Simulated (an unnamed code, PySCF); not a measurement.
2-(furan-2-yl)-1,3,4-oxadiazole (C6H4N2O2), SMILES c1coc(-c2nnco2)c1. Atoms are numbered in the order given.

```xyz
14

C     -2.7720    -0.1409    -0.8653
C     -2.7444    -0.3168     0.4893
O     -1.4844    -0.2615     0.9498
C     -0.6780    -0.0480    -0.1086
C      0.7366     0.0499     0.1345
N      1.3932    -0.0394     1.2500
N      2.7173     0.1258     0.9291
C      2.7676     0.3016    -0.3446
O      1.5508     0.2671    -0.9224
C     -1.4160     0.0360    -1.2619
H     -3.6535    -0.1382    -1.5019
H     -3.5176    -0.4859     1.2340
H      3.6365     0.4667    -0.9769
H     -1.0258     0.2037    -2.2627
```

Geometry: PBE0-D3(BJ)/def2-SVP. Other conformers were not sampled.

Two levels are set side by side: PBE-D3(BJ)/def2-SVP (unnamed code) and PBE0-D3(BJ)/def2-SVP (unnamed code). Each level has its own optimised geometry; the coordinates shown are those of the second. Frequencies come from the Hessian of PySCF at each geometry. Differences are taken from unrounded values.

```
quantity                            PBE0-D3(BJ)  PBE-D3(BJ)  PBE-D3(BJ) minus PBE0-D3(BJ)
----------------------------------  -----------  ----------  ----------------------------
mean bond length (Å)                      1.286       1.299                         0.012
bond C1–C2 (Å)                            1.366       1.379                         0.012
bond C1–C10 (Å)                           1.424       1.429                         0.005
bond C2–O3 (Å)                            1.343       1.358                         0.016
bond O3–C4 (Å)                            1.348       1.365                         0.018
bond C4–C5 (Å)                            1.439       1.441                         0.002
bond C4–C10 (Å)                           1.372       1.386                         0.014
bond C5–N6 (Å)                            1.297       1.314                         0.017
bond C5–O9 (Å)                            1.352       1.372                         0.021
bond N6–N7 (Å)                            1.372       1.389                         0.016
bond N7–C8 (Å)                            1.287       1.301                         0.015
bond C8–O9 (Å)                            1.347       1.365                         0.017
bond C1–H11 (Å)                           1.087       1.095                         0.008
bond C2–H12 (Å)                           1.087       1.095                         0.008
bond C8–H13 (Å)                           1.087       1.095                         0.008
bond C10–H14 (Å)                          1.087       1.095                         0.008
highest harmonic wavenumber (cm⁻¹)         3316        3220                           -96
mean harmonic wavenumber (cm⁻¹)            1207        1155                           -51
zero-point energy (kcal/mol)              62.11       59.46                         -2.64
```

GGA bonds tend to be longer and softer than those of functionals with exact exchange. Differences between two approximate levels are no errors against the true value.
